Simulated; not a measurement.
Values are calculated unless marked as measured or tabulated.
Ne II, 9 electrons, occupied as 1s1 2s2 2p5 3p1 (not the ground configuration).

Level of theory: Dirac Kohn-Sham, exchange-only B88, spin-unpolarised, spherical densities, finite nucleus; open shells fill j = l - 1/2 first; Fermi nuclear charge, rms radius 3.0055 fm (a radial shooting solver on a logarithmic mesh with Libxc functionals).

Energy parts (eV):
total: -2585.247
kinetic: 2591.043
electron-nucleus: -6224.542
Hartree: 1293.496
exchange: -245.244

Orbitals (lengths in bohr, moments of r in powers of bohr):
orbital	occ.	eigenvalue (eV)	<1/r>
1s1/2	1	-951.0556	9.871
2s1/2	2	-73.5986	1.853
2p1/2	2	-51.3893	1.789
2p3/2	3	-51.2046	1.784
3s1/2	0	-10.5863	0.4468
3p1/2	1	-7.0824	0.3670
3p3/2	0	-7.0725	0.3664
3d3/2	0	-3.1244	0.2156
3d5/2	0	-3.1242	0.2155

The highest occupied level is 3p1/2 at -7.082 eV. The configuration is held as typed, so some empty levels lie below it. The density falls to 0.001 e/bohr^3 at r = 4.19 bohr. The electron density at the nucleus is 368.3 e/bohr^3. Summed over all electrons, <r^2> = 20.14 bohr^2, which gives a Langevin (diamagnetic) susceptibility term of -15.9 x 10^-6 cm^3/mol.

The run behind this took 0.06 s of wall time on one thread (processor not recorded).
